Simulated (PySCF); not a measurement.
C3H7, charge +1, singlet, geometry from GFN2-xTB (a state made from the parent by changing its charge), with bond 5-1 at 1.6 times its length; PySCF with TPSS/def2-SV(P).

Here is a job for PySCF.
```python
from pyscf import gto, scf, dft

mol = gto.Mole()
mol.atom = '''
    C     1.24701992    0.22197963    0.19072894
    C     0.03215475   -0.27921982   -0.35640899
    C    -1.27506950    0.02159251    0.12017772
    H     1.91425546   -0.61745011    0.44033137
    H     1.04795854    1.28540800    1.55371232
    H     1.83835994    0.70493350   -0.60250462
    H     0.10928443   -0.94898519   -1.21132822
    H    -1.81431902   -0.91369587    0.33603075
    H    -1.89021454    0.40868774   -0.70680523
    H    -1.30460378    0.69377365    0.97469641
'''
mol.basis = 'def2-sv(p)'
mol.charge = 1
mol.verbose = 4
mol.build()

mf = dft.RKS(mol)
mf.xc = 'tpss'
mf.conv_tol_grad = 1e-7
mf.kernel()
```

Task: What does PySCF print? Leave out banner, timings and long lists.

Result: 
```
PySCF version 2.14.0

[INPUT] verbose = 4
[INPUT] num. atoms = 10
[INPUT] num. electrons = 24
[INPUT] charge = 1
[INPUT] spin (= nelec alpha-beta = 2S) = 0
[INPUT] symmetry False subgroup None
[INPUT] Mole.unit = angstrom
[INPUT] Symbol           X                Y                Z      unit          X                Y                Z       unit  Magmom
[INPUT]  1 C      1.247019920000   0.221979630000   0.190728940000 AA    2.356526120677   0.419480705932   0.360425460629 Bohr   0.0
[INPUT]  2 C      0.032154750000  -0.279219820000  -0.356408990000 AA    0.060763671104  -0.527648988350  -0.673515379433 Bohr   0.0
[INPUT]  3 C     -1.275069500000   0.021592510000   0.120177720000 AA   -2.409532144786   0.040803930242   0.227102977075 Bohr   0.0
[INPUT]  4 H      1.914255460000  -0.617450110000   0.440331370000 AA    3.617418551853  -1.166811603483   0.832105693355 Bohr   0.0
[INPUT]  5 H      1.047958540000   1.285408000000   1.553712320000 AA    1.980354630499   2.429069078325   2.936090761163 Bohr   0.0
[INPUT]  6 H      1.838359940000   0.704933500000  -0.602504620000 AA    3.473996804972   1.332131251031  -1.138568720585 Bohr   0.0
[INPUT]  7 H      0.109284430000  -0.948985190000  -1.211328220000 AA    0.206517642379  -1.793322105368  -2.289078582757 Bohr   0.0
[INPUT]  8 H     -1.814319020000  -0.913695870000   0.336030750000 AA   -3.428566050389  -1.726634955446   0.635006086932 Bohr   0.0
[INPUT]  9 H     -1.890214540000   0.408687740000  -0.706805230000 AA   -3.571987797271   0.772307899067  -1.335668308110 Bohr   0.0
[INPUT] 10 H     -1.304603780000   0.693773650000   0.974696410000 AA   -2.465343845272   1.311042190940   1.841909269497 Bohr   0.0

nuclear repulsion = 75.5324298281373
number of shells = 32
number of NR pGTOs = 100
number of NR cGTOs = 56
basis = def2-sv(p)
ecp = {}

******** <class 'pyscf.dft.rks.RKS'> ********
method = RKS
initial guess = minao
damping factor = 0
level_shift factor = 0
DIIS = <class 'pyscf.scf.diis.CDIIS'>
diis_start_cycle = 1
diis_space = 8
diis_damp = 0
SCF conv_tol = 1e-09
SCF conv_tol_grad = 1e-07
SCF max_cycles = 50
direct_scf = True
direct_scf_tol = 1e-13
XC library pyscf.dft.libxc version 7.1.2
    S. Lehtola, C. Steigemann, M. J. T. Oliveira, and M. A. L. Marques,  SoftwareX 7, 1–5 (2018)
XC functionals = tpss
    J. Tao, J. P. Perdew, V. N. Staroverov, and G. E. Scuseria,  Phys. Rev. Lett. 91, 146401 (2003)
    J. P. Perdew, J. Tao, V. N. Staroverov, and G. E. Scuseria,  J. Chem. Phys. 120, 6898 (2004)
    J. Tao, J. P. Perdew, V. N. Staroverov, and G. E. Scuseria,  Phys. Rev. Lett. 91, 146401 (2003)
    J. P. Perdew, J. Tao, V. N. Staroverov, and G. E. Scuseria,  J. Chem. Phys. 120, 6898 (2004)
radial grids:
    Treutler-Ahlrichs [JCP 102, 346 (1995); DOI:10.1063/1.469408] (M4) radial grids

becke partition: Becke, JCP 88, 2547 (1988); DOI:10.1063/1.454033
pruning grids: <function nwchem_prune>
grids dens level: 3
symmetrized grids: False
atomic radii adjust function: <function treutler_atomic_radii_adjust>
small_rho_cutoff = 0
Initial guess from minao.
tot grids = 111016
init E= -118.270632032583
  HOMO = -0.315728403134503  LUMO = -0.179754038005349  gap/eV = 3.70005
cycle= 1 E= -118.009662656464  delta_E= 0.261  |g|= 0.316  |ddm|= 2.84
  HOMO = -0.492544363993821  LUMO = -0.404775107924666  gap/eV = 2.38832
cycle= 2 E= -117.962677148462  delta_E= 0.047  |g|= 0.519  |ddm|= 0.807
  HOMO = -0.500708543745472  LUMO = -0.380520283059904  gap/eV = 3.27049
cycle= 3 E= -118.035989460567  delta_E= -0.0733  |g|= 0.0527  |ddm|= 0.466
  HOMO = -0.500324639625031  LUMO = -0.38566686962404  gap/eV = 3.12000
cycle= 4 E= -118.036643720985  delta_E= -0.000654  |g|= 0.0253  |ddm|= 0.0699
  HOMO = -0.500417702195313  LUMO = -0.383497481547888  gap/eV = 3.18156
cycle= 5 E= -118.036811642442  delta_E= -0.000168  |g|= 0.00715  |ddm|= 0.0314
  HOMO = -0.499546697306938  LUMO = -0.382820042065112  gap/eV = 3.17629
cycle= 6 E= -118.036827002712  delta_E= -1.54e-05  |g|= 0.00252  |ddm|= 0.0101
  HOMO = -0.499554661357391  LUMO = -0.383120149120315  gap/eV = 3.16834
cycle= 7 E= -118.036829326533  delta_E= -2.32e-06  |g|= 0.000335  |ddm|= 0.00325
  HOMO = -0.499616117475823  LUMO = -0.383095038193268  gap/eV = 3.17070
cycle= 8 E= -118.03682937685  delta_E= -5.03e-08  |g|= 4.87e-05  |ddm|= 0.000665
  HOMO = -0.499615908191915  LUMO = -0.38310375517688  gap/eV = 3.17046
cycle= 9 E= -118.036829377682  delta_E= -8.33e-10  |g|= 5.58e-06  |ddm|= 8.55e-05
  HOMO = -0.499617137734569  LUMO = -0.383103996076254  gap/eV = 3.17048
cycle= 10 E= -118.036829377693  delta_E= -1.03e-11  |g|= 1.62e-06  |ddm|= 1.37e-05
  HOMO = -0.49961691890285  LUMO = -0.383103979372864  gap/eV = 3.17048
cycle= 11 E= -118.036829377694  delta_E= -1.22e-12  |g|= 3.03e-07  |ddm|= 3.44e-06
  HOMO = -0.499616905079995  LUMO = -0.38310397412442  gap/eV = 3.17048
cycle= 12 E= -118.036829377694  delta_E= -1.99e-13  |g|= 3.17e-08  |ddm|= 4.52e-07
  HOMO = -0.49961691157284  LUMO = -0.38310397125585  gap/eV = 3.17048
Extra cycle  E= -118.036829377694  delta_E= -8.53e-14  |g|= 4.18e-08  |ddm|= 6.74e-08
converged SCF energy = -118.036829377694
```
